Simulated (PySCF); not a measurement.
These compounds are isomers of formula C₅H₄F₃OP.

A. SMILES FC(c1oc(C)pc1)(F)F
B. SMILES Cc1cpc(C(F)(F)F)o1
C. `InChI=1S/C5H4F3OP/c1-3-4(5(6,7)8)10-2-9-3/h2H,1H3`
D. SMILES Cc1occ(C(F)(F)F)p1

Spectrum 1. ¹H NMR (300 MHz, computed): δ 8.27 (m, 1H), 3.01 (m, 3H). ¹³C{¹H} NMR (computed): δ 208.4 (C), 151.8 (CH), 145.3 (C), 133.4 (C), 21.4 (CH3).

Spectrum 2. ¹H NMR (300 MHz, computed): δ 7.75 (m, 1H), 2.91 (m, 3H). ¹³C{¹H} NMR (computed): δ 210.4 (C), 154.5 (C), 136.7 (CH), 128.4 (C), 22.1 (CH3).

Spectrum 3. ¹H NMR (300 MHz, computed): δ 8.74 (m, 1H), 2.82 (s, 3H). ¹³C{¹H} NMR (computed): δ 187.3 (CH), 168.2 (C), 136.9 (C), 134.2 (C), 16.7 (CH3).

Spectrum 4. ¹H NMR (300 MHz, computed): δ 7.12 (m, 1H), 2.65 (s, 3H). ¹³C{¹H} NMR (computed): δ 191.3 (C), 166.6 (C), 131.2 (CH), 130.9 (C), 18.6 (CH3).

- shielding tensors at PBE0/pcSseg-1 (GIAO)
- coordinates at the GFN2-xTB level
- code: PySCF 2.14
- gas phase, one averaged value for each set of equivalent atoms, one computed conformer, no relativistic terms

Referencing at the same level of theory: TMS for ¹H (31.72 ppm) and ¹³C (186.93 ppm). Splittings of carbon signals by F and P are missing where no couplings were computed. Where no couplings were computed, multiplicities follow the n + 1 count of equivalent neighbours, and m marks all less simple cases (inequivalent or close neighbours, rings, F or P nearby). Shifts are as computed. Against solution values, carbons near 30 ppm lie about +3 ppm off and those near 130 ppm about +5 ppm. Of 1211 compounds with measured shifts, 218 miss one by over three times the rms of a fit or turn the order of signals round; such compounds aren't used in these exercises.

**Question.** Match each spectrum to its structure.

**Answer.** 1–D, 2–A, 3–C, 4–B.

- Spectrum 1 (D): 5 ¹³C signals; δC 133.4 is a CF3 carbon; δC 21.4 is a methyl carbon on an aromatic ring.
- Spectrum 2 (A): 5 ¹³C signals; δC 136.7 is an aromatic CH; δC 128.4 is a CF3 carbon.
- Spectrum 3 (C): 5 ¹³C signals; δC 134.2 is a CF3 carbon; δC 16.7 is a methyl carbon on an aromatic ring.
- Spectrum 4 (B): 5 ¹³C signals; δC 131.2 is an aromatic CH; δC 130.9 is a CF3 carbon.

Cost: 4 timed runs behind this (PBE0/pcSseg-1 NMR shielding; inputs of 14 atoms) needed 31 to 93 s of wall time each, on one thread of Arm Neoverse V1 or Arm Neoverse V2 (where recorded). Some hosts were shared with other jobs, which can slow a run.
